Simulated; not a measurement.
`C=[CH][Al]([OH])[OH]` + NH₃ → `[NH2][Al]([OH])[OH]` + `C=C`  (ligand exchange at the Al–C bond)

Isolated molecules relaxed with PBE0-D4/def2-TZVP; ΔE leaves out vibrations. CBS: MP2 limit from def2 TZ/QZ plus the TZ coupled-cluster correction, frozen cores. This one scheme is used for every species. Functionals use def2-TZVPP. B3LYP here is the variant with VWN-RPA as its local correlation; programs differ in this. Each species was taken in one conformer, which may not be the lowest.

`C=[CH][Al]([OH])[OH]`:

Z-matrix (Å, degrees):
```
C
C 1 1.334
H 1 1.088 2 122.3
H 1 1.088 2 122.8 3 180.0
Al 2 1.931 1 122.8 3 -0.1
H 2 1.090 1 116.7 3 -179.9
O 5 1.692 2 118.6 1 -178.3
O 5 1.696 2 123.5 1 1.6
H 7 0.956 5 122.8 2 179.9
H 8 0.954 5 125.1 2 0.1
```

NH₃:

Cartesian coordinates in Å:
```
N -0.153 0.032 0.235
H 0.189 0.919 -0.117
H 0.656 -0.557 0.391
H -0.692 -0.394 -0.509
```

`[NH2][Al]([OH])[OH]`:

Cartesian coordinates in Å:
```
N -1.343 0.025 0.583
Al 0.233 -0.030 -0.198
O 1.687 0.319 0.601
O 0.284 -0.454 -1.835
H -1.517 0.260 1.544
H -2.205 -0.182 0.108
H 1.757 0.566 1.520
H 1.103 -0.503 -2.323
```

`C=C`:

```xyz
6

C     0.515    0.219   -0.353
C    -0.515   -0.219    0.353
H     0.518    0.185   -1.437
H     1.398    0.630    0.124
H    -0.518   -0.185    1.437
H    -1.398   -0.630   -0.124
```

Q: Is it downhill or uphill in electronic energy at CCSD(T)/CBS, and by how much? (Estimate.)

A: the program gave: Downhill: ΔE = -0.81 eV.

Q: What do these levels give: PBE0-D4, B3LYP-D4, ωB97X-V, ωB97M-V, PBE, r2SCAN, MP2/def2-TZVPP, SCS-MP2/def2-TZVPP, CCSD/def2-TZVPP, HF/def2-QZVPP, MP2/def2-QZVPP, MP2/CBS(def2)? (Best estimate.)

A: the program gave: PBE0-D4 -0.75, B3LYP-D4 -0.80, ωB97X-V -0.79, ωB97M-V -0.79, PBE -0.73, r2SCAN -0.80, MP2/def2-TZVPP -0.81, SCS-MP2/def2-TZVPP -0.82, CCSD/def2-TZVPP -0.82, HF/def2-QZVPP -0.91, MP2/def2-QZVPP -0.82, MP2/CBS(def2) -0.82 eV.

Largest T1 diagnostic among the species: 0.013.

From PBE to PBE0 (25 % exact exchange), in def2-TZVPP and without D4, ΔE moves by −0.04 eV. In def2-TZVPP, CCSD(T) changes the Hartree–Fock value by +0.11 eV (the triples alone add +0.03 eV) and MP2 changes it by +0.09 eV.

Wall-clock times of runs on species here (4 to 10 atoms): PBE0-D4/def2-TZVPP single point (4 runs), 0.46 to 2.8 s each on 2 to 4 threads; wB97X-V/def2-TZVPP single point (4 runs), 1.5 to 8.5 s each on 2 to 4 threads; CCSD(T)/def2-QZVPP single point (2 runs), 7 to 10 s each on 2 threads, plus one NVIDIA H100 GPU for one of the runs; PBE0-D4/def2-TZVP relaxation (4 runs), 2.4 to 27 s each on 2 to 4 threads. They ran on AMD EPYC 7R13 or Arm Neoverse V1. The hosts and some GPUs were shared, so the times are rough. The program was a development build.
